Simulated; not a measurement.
Values are calculated unless marked as measured or tabulated.
Task: Valence configurations of Fm II (all share [Rn]). Level of theory: Dirac Kohn-Sham, PBE, spin-unpolarised, spherical densities, finite nucleus; open shells fill j = l - 1/2 first; Fermi nuclear charge, rms radius 5.89 fm (estimated from 0.836 A^(1/3) + 0.57 fm) (a radial shooting solver on a logarithmic mesh with Libxc functionals). Order these by energy: 5f10 6d2 7s1; 5f11 6d1 7s1; 5f12 7s1; 5f12.5 7s0.5; 5f10 7s1 7p2; 5f11.5 6d0.5 7s1; 5f12 7p1; 5f11 6d0.5 7s0.5 7p1; 5f11.5 7s1.5; 5f11 7s1 7p1.

Result: From the lowest, in eV above it: 5f12.5 7s0.5 0.000; 5f12 7s1 0.093; 5f11.5 7s1.5 1.170; 5f11.5 6d0.5 7s1 2.483; 5f12 7p1 3.677; 5f11 6d1 7s1 5.602; 5f11 7s1 7p1 7.382; 5f11 6d0.5 7s0.5 7p1 8.394; 5f10 6d2 7s1 14.117; 5f10 7s1 7p2 20.300. NIST lists [Rn] 5f12 7s1 as the ground configuration; this level of theory puts 5f12.5 7s0.5 lower, by 0.093 eV. The energies are those of spherical spin-averaged densities, not of single terms.

Cost: 10 timed runs behind this needed 0.19 to 0.22 s of wall time each (median 0.2 s), on one thread (processor not recorded).
